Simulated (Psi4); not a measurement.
Psi4 was given this input:
```
memory 2 GB

molecule mol {
0 3
N    -1.098185    0.248837    0.182049
C     0.114465   -0.303545    0.214560
O     1.099133    0.032439   -0.419007
H    -1.792559   -0.180102    0.790356
}

set {
  basis 3-21g
  reference uhf
}

energy('scf')
print_variables()
```

Task: What does this run give for the nuclear repulsion energy, total energy, dipole moment?

Result: 
| Quantity | Result |
|---|---|
| nuclear repulsion energy | 57.0536 Eh |
| total energy | -166.710850 Ha |
| dipole moment | 2.85 D |

These values belong to the state on which the SCF converged, which isn't shown to be the lowest.
